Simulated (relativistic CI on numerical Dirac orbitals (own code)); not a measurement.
# Slater and spin-orbit integrals, Md29+

Method of calculation: Dirac-Coulomb-Breit CI, orbitals from a KLI potential per configuration, QED by a radiative potential, unscaled Slater integrals (own radial code, finite nucleus).

Slater integrals F^k, G^k are unscaled and averaged over j, outside the closed core [Kr] 4d10 4f14; ζ comes from projecting the Hamiltonian with its Breit term on Σ l·s of the shell.

- 5s2.5p6.5d4: F^2(5d,5d) = 163060, F^4(5d,5d) = 112950, ζ(5d) = 65310 cm⁻¹; <r>(5d) = 0.6386, <r^2>(5d) = 0.4584 (bohr units).
- 5s2.5p6.5d3.5f: F^2(5d,5d) = 163070, F^4(5d,5d) = 112950, ζ(5d) = 65505, F^2(5d,5f) = 153870, F^4(5d,5f) = 105360, G^1(5d,5f) = 190430, G^3(5d,5f) = 122610, G^5(5d,5f) = 89822, ζ(5f) = 10898 cm⁻¹; <r>(5d) = 0.6384, <r^2>(5d) = 0.4581, <r>(5f) = 0.6889, <r^2>(5f) = 0.5377 (bohr units).
- 5s2.5p5.5d5: ζ(5p) = 645000, F^2(5d,5d) = 163140, F^4(5d,5d) = 113000, F^2(5p,5d) = 168410, G^1(5p,5d) = 208170, G^3(5p,5d) = 133200, ζ(5d) = 65565 cm⁻¹; <r>(5p) = 0.5839, <r^2>(5p) = 0.382, <r>(5d) = 0.6382, <r^2>(5d) = 0.4578 (bohr units).

Task: Give the Racah parameters of the d shell in 5s2.5p6.5d4.

Result: B = F²/49 − 5F⁴/441 = 2047 cm⁻¹ and C = 35F⁴/441 = 8964 cm⁻¹.

Averages of the first 10 configurations, taken without configuration mixing, which lowers the lowest level and can move excited configurations by several eV; other configurations of the list can lie among them:

| Configuration | Parity | States | Average energy above the lowest level (eV) |
| --- | --- | --- | --- |
| 5s2.5p6.5d4 | even | 210 | 50.9 |
| 5s2.5p6.5d3.5f | odd | 1680 | 224.8 |
| 5s2.5p5.5d5 | odd | 1512 | 238.0 |
| 5s2.5p6.5d3.6s | even | 240 | 242.9 |
| 5s2.5p6.5d3.5g | even | 2160 | 381.9 |
| 5s.5p6.5d5 | even | 504 | 410.5 |
| 5s2.5p6.5d3.6p | odd | 720 | 315.5 |
| 5s2.5p6.5d2.5f.6s | odd | 1260 | 418.1 |
| 5s.5p6.5d4.5f | odd | 5880 | 583.4 |
| 5s2.5p6.5d2.6s.6p | odd | 540 | 509.0 |

Cost: the calculation behind this took 3.6 s of wall time on one thread of Arm Neoverse N1. The host was shared with other jobs, which can slow a run.
